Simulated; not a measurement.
Q: All-electron atom: Ac LXXXIII in [He] 2s2 2p3. Method: non-relativistic Kohn-Sham, TPSS, spin-polarised, spherical densities, point nucleus; open shells are filled with parallel spins first (spin-orbit coupling, left out, can overturn this in heavy ions); meta-GGA in the generalised Kohn-Sham scheme; relativity is left out, which matters for an element this heavy; computed with a radial shooting solver on a logarithmic mesh with Libxc functionals. Some entries of the table are withheld. Estimate them.

| orbital | occ. | eigenvalue (hartree) | <r> (bohr) | <1/r> (bohr^-1) |
|---|---|---|---|---|
| 1s up | 1 | -3790.175 | (1) | 88.55 |
| 1s down | 1 | -3787.660 | (2) | 88.59 |
| 2s up | 1 | -899.2188 | 0.06923 | 21.60 |
| 2s down | 1 | -895.2712 | 0.06938 | 21.53 |
| 2p up | 3 | -887.7021 | 0.05818 | 21.54 |
| 2p down | 0 | -882.5622 | 0.05835 | 21.50 |

A: 
(1) 1s up <r> (bohr): 0.01697
(2) 1s down <r> (bohr): 0.01695

The calculation behind this took 0.05 s (wall time) on one thread (processor not recorded).
